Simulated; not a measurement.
Reactions of C2H7InOS (`CS[CH](O)[InH2]`).

Computed with an electronic-structure code on PBE0-D4/def2-TZVP structures; ΔE is electronic, products minus reactants. CCSD(T)/CBS adds triple-zeta CCSD(T) − MP2 to the extrapolated MP2 energy (def2 sets, frozen cores). This one scheme is used for every species, atoms too. DFT in def2-TZVPP. B3LYP here is the variant with VWN-RPA as its local correlation; programs differ in this. No spin–orbit coupling; open shells (•) take unrestricted orbitals. Spin–orbit coupling would lower the free atoms: a little for C, O, S; strongly for In. Elements past krypton have def2 core potentials. For Ga, In, Se outer-core shells are correlated without core-valence functions, so the limit isn't a true one: a few kJ/mol of doubt a bond, and 10 to 20 or more in all where bonds break to atoms. Scalar relativity is left out up to krypton. One conformer a species, not always the lowest. Close contacts that the SMILES don't draw, and that count in the energies: In···S 2.82 Å in `CS[CH](O)[InH2]`.

| reaction | ωB97M-V (kcal/mol) | B3LYP-D4 (kcal/mol) | CCSD(T)/CBS(def2) (kcal/mol) |
| --- | --- | --- | --- |
| `CS[CH](O)[InH2]` + `CC(C)(C)N` → `CC(C)(C)[NH][InH2]` + `CSCO` | -12.1 | -13.0 | -12.7 |
| `CS[CH](O)[InH2]` + NH₃ → `[NH2][InH2]` + `CSCO` | -12.4 | -12.4 | -11.2 |
| `CS[CH](O)[InH2]` + H₂Se → `[SeH][InH2]` + `CSCO` | -36.6 | -37.0 | -35.6 |
| `CS[CH](O)[InH2]` + `OBF` → `FB[O][InH2]` + `CSCO` | -22.5 | -22.2 | -21.9 |
| `CS[CH](O)[InH2]` + `[SiH3]CS` → `[SiH3][CH2][InH2]` + `CSC(O)S` | -5.9 | -5.4 | -5.2 |
| `CS[CH](O)[InH2]` + `C[SeH]` → `C[Se][InH2]` + `CSCO` | -34.7 | -35.6 | -34.3 |
| `CS[CH](O)[InH2]` + `[NH2][GaH][OH]` → `[OH][GaH][NH][InH2]` + `CSCO` | -15.0 | -15.6 | -15.4 |
| `CS[CH](O)[InH2]` + H₂S → `CSC(O)S` + `[InH3]` | 5.5 | 5.7 | 8.7 |
| `CS[CH](O)[InH2]` + `B[SiH2]C[SiH3]` → `B[SiH2][CH2][InH2]` + `CSC(O)[SiH3]` | 1.7 | 2.5 | 1.8 |
| `CS[CH](O)[InH2]` → 2 C• + 7 H• + In• + O• + S• | 927.3 | 916.9 | 925.8 |

Largest T1 diagnostic: 0.016, for `[NH2][InH2]`.

Wall-clock times of runs on species here (3 to 18 atoms): PBE0-D4/def2-TZVPP single point (22 runs), 0.25 to 14 s each on 2 to 4 threads, plus one NVIDIA H100 GPU for 2 of the runs; PBE0-D4/def2-TZVP vibrational analysis (16 runs), 2.9 s to 7.5 min each on 2 to 4 threads. They ran on various AMD EPYC, Arm Neoverse and Intel Xeon processors (where recorded). Some hosts and some GPUs were shared, and the program was a development build.
